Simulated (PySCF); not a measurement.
Calculation: PBE0-D4/def2-TZVP (PySCF).

```python
import json, numpy as np
from pyscf import gto, dft
from fastk import lowrank_exchange
atoms = """
C     -1.479393     0.501380    -0.121373
C     -0.376997     0.204586     0.553115
C      0.641942    -0.771516     0.087225
S      2.270152    -0.001843    -0.170452
H     -1.707850     0.024381    -1.069552
H     -2.192194     1.227991     0.249389
H     -0.161921     0.703828     1.494554
H      0.831453    -1.534784     0.847306
H      0.320250    -1.279787    -0.823029
H      1.854557     0.925763    -1.047181
"""
def scf(charge, spin, dm0=None):
    mol = gto.M(atom=atoms, basis='def2-tzvp', ecp={}, charge=charge, spin=spin, verbose=4, max_memory=3780)
    mf = dft.KS(mol, xc='pbe0').density_fit(auxbasis="def2-universal-jkfit")
    mf.disp = 'd4'
    mf.grids.level = 3
    mf.conv_tol = 1e-8
    mf.max_cycle = 60
    mf.kernel(dm0)
    if not mf.converged:
        mf = mf.newton().run(mf.mo_coeff, mf.mo_occ).undo_soscf()
    return mf
mf = scf(0, 0)
lowrank_exchange(mf)  # same exchange matrices as the stock routine, built faster for response steps
e, occ = np.ravel(mf.mo_energy), np.ravel(mf.mo_occ)
ev = 27.211386245988
occupied, empty = np.sort(e[occ > 0]) * ev, np.sort(e[occ == 0]) * ev
print("highest occupied levels (eV):", np.round(occupied[-6:], 3))
print("lowest empty levels (eV):", np.round(empty[:6], 3))
res = dict(converged=bool(mf.converged), energy=mf.e_tot, dispersion=float(mf.get_dispersion()) if mf.do_disp() else 0.0, nlc=bool(mf.do_nlc()), nao=mf.mol.nao, cycles=mf.cycles,
           occupied=occupied[-8:].tolist(), empty=empty[:8].tolist(), dipole=mf.dip_moment().tolist(), s2=float(mf.spin_square()[0]),
           mulliken=mf.mulliken_pop(verbose=3)[1].tolist(), meta_lowdin=mf.mulliken_meta(verbose=3)[1].tolist())
mf.grids = dft.gen_grid.Grids(mf.mol).set(level=1).build()  # coarser grid for the response steps
for singlet, n in ((True, 6), (False, 3)):
    td = mf.TDA(); td.singlet = singlet; td.nstates = n; td.conv_tol = 1e-4; td.kernel(); td.analyze(verbose=3)
    res["singlets" if singlet else "triplets"] = dict(e=(td.e * ev).tolist(), converged=np.ravel(td.converged).tolist(), f=td.oscillator_strength().tolist() if singlet else None)
json.dump(res, open("result.json", "w"))
```

Output (fastk is a local helper that only speeds up exchange builds; the second block of atomic charges is the meta-Löwdin one):

```
nuclear repulsion = 148.743125203633
number of shells = 70
number of NR pGTOs = 249
number of NR cGTOs = 166
basis = def2-tzvp
ecp = {}

******** <class 'pyscf.df.df_jk.DFRKS'> ********
method = DFRKS
initial guess = minao
damping factor = 0
level_shift factor = 0
DIIS = <class 'pyscf.scf.diis.CDIIS'>
diis_start_cycle = 1
diis_space = 8
diis_damp = 0
SCF conv_tol = 1e-08
SCF conv_tol_grad = None
SCF max_cycles = 60
direct_scf = False
XC library pyscf.dft.libxc version 7.1.2
    S. Lehtola, C. Steigemann, M. J. T. Oliveira, and M. A. L. Marques,  SoftwareX 7, 1–5 (2018)
XC functionals = pbe0
    C. Adamo and V. Barone,  J. Chem. Phys. 110, 6158 (1999)
    M. Ernzerhof and G. E. Scuseria,  J. Chem. Phys. 110, 5029 (1999)
radial grids:
    Treutler-Ahlrichs [JCP 102, 346 (1995); DOI:10.1063/1.469408] (M4) radial grids

becke partition: Becke, JCP 88, 2547 (1988); DOI:10.1063/1.454033
grids dens level: 3
symmetrized grids: False
small_rho_cutoff = 0
Initial guess from minao.
tot grids = 120088
******** <class 'pyscf.df.df.DF'> ********
auxbasis = def2-universal-jkfit
Calc dispersion correction with DFTD4.
Parameters: xc=pbe0, atm=True
init E= -516.126944327492
  HOMO = -0.282002977288066  LUMO = -0.0780887740687497  gap/eV = 5.54879
cycle= 1 E= -515.842465443075  delta_E= 0.284  |g|= 0.297  |ddm|= 2.27
  HOMO = -0.217709242973346  LUMO = 0.0308710140128273  gap/eV = 6.76421
cycle= 2 E= -515.846786838714  delta_E= -0.00432  |g|= 0.279  |ddm|= 0.505
  HOMO = -0.248191441293912  LUMO = -0.00683634055179283  gap/eV = 6.56761
cycle= 3 E= -515.867461359397  delta_E= -0.0207  |g|= 0.0303  |ddm|= 0.247
  HOMO = -0.25414117355778  LUMO = -0.00380905505163653  gap/eV = 6.81188
cycle= 4 E= -515.867621339792  delta_E= -0.00016  |g|= 0.0197  |ddm|= 0.0465
  HOMO = -0.251721309620866  LUMO = -0.00393807192956785  gap/eV = 6.74253
cycle= 5 E= -515.867721703201  delta_E= -0.0001  |g|= 0.00439  |ddm|= 0.0194
  HOMO = -0.251697671137791  LUMO = -0.00414142238546233  gap/eV = 6.73635
cycle= 6 E= -515.867724913187  delta_E= -3.21e-06  |g|= 0.00248  |ddm|= 0.00437
  HOMO = -0.251755087897585  LUMO = -0.0040332853083811  gap/eV = 6.74085
cycle= 7 E= -515.867726386417  delta_E= -1.47e-06  |g|= 0.000396  |ddm|= 0.00172
  HOMO = -0.251751756361134  LUMO = -0.00403400752094285  gap/eV = 6.74074
cycle= 8 E= -515.867726422897  delta_E= -3.65e-08  |g|= 0.000105  |ddm|= 0.000299
  HOMO = -0.251746378556781  LUMO = -0.00403283007992172  gap/eV = 6.74063
cycle= 9 E= -515.867726425396  delta_E= -2.5e-09  |g|= 3.09e-05  |ddm|= 9.16e-05
  HOMO = -0.251751901537311  LUMO = -0.00403269089309077  gap/eV = 6.74078
Extra cycle  E= -515.867726425344  delta_E= 5.2e-11  |g|= 3.5e-05  |ddm|= 7.11e-05
converged SCF energy = -515.867726425344
highest occupied levels (eV): [-11.72  -11.372 -10.255  -9.486  -7.773  -6.851]
lowest empty levels (eV): [-0.11   0.636  1.724  2.152  2.225  2.581]
Calc dispersion correction with DFTD4.
Parameters: xc=pbe0, atm=True
Dipole moment(X, Y, Z, Debye): -1.31542, -0.10777, -0.22362
 ** Mulliken atomic charges  **
charge of    0C =     -0.27981
charge of    1C =     -0.14247
charge of    2C =     -0.15112
charge of    3S =     -0.22757
charge of    4H =      0.12435
charge of    5H =      0.13165
charge of    6H =      0.12455
charge of    7H =      0.13465
charge of    8H =      0.13506
charge of    9H =      0.15071
 ** Mulliken atomic charges  **
charge of    0C =     -0.27538
charge of    1C =     -0.10188
charge of    2C =     -0.26302
charge of    3S =     -0.08997
charge of    4H =      0.11845
charge of    5H =      0.12809
charge of    6H =      0.12248
charge of    7H =      0.14057
charge of    8H =      0.12592
charge of    9H =      0.09474
tot grids = 36688

******** <class 'pyscf.tdscf.rks.TDA'> for <class 'pyscf.df.df_jk.DFRKS'> ********
nstates = 6 singlet
deg_eia_thresh = 1.000e-03
wfnsym = None
conv_tol = 0.0001
eigh lindep = 1e-12
eigh level_shift = 0
eigh max_cycle = 100

Excitation energies (eV)
[5.42465914 5.95051059 7.06956307 7.20006185 7.73236943 7.78327836]

** Singlet excitation energies and oscillator strengths **
Excited State   1:      5.42466 eV    228.56 nm  f=0.0169
Excited State   2:      5.95051 eV    208.36 nm  f=0.0294
Excited State   3:      7.06956 eV    175.38 nm  f=0.0590
Excited State   4:      7.20006 eV    172.20 nm  f=0.0073
Excited State   5:      7.73237 eV    160.34 nm  f=0.5035
Excited State   6:      7.78328 eV    159.30 nm  f=0.0254

******** <class 'pyscf.tdscf.rks.TDA'> for <class 'pyscf.df.df_jk.DFRKS'> ********
nstates = 3 triplet
deg_eia_thresh = 1.000e-03
wfnsym = None
conv_tol = 0.0001
eigh lindep = 1e-12
eigh level_shift = 0
eigh max_cycle = 100

Excitation energies (eV)
[4.28973583 4.94662527 5.59088567]

** Triplet excitation energies and oscillator strengths **
Excited State   1:      4.28974 eV    289.03 nm  f=0.0000
Excited State   2:      4.94663 eV    250.64 nm  f=0.0000
Excited State   3:      5.59089 eV    221.76 nm  f=0.0000
```

Cost: roughly 70 core-seconds.
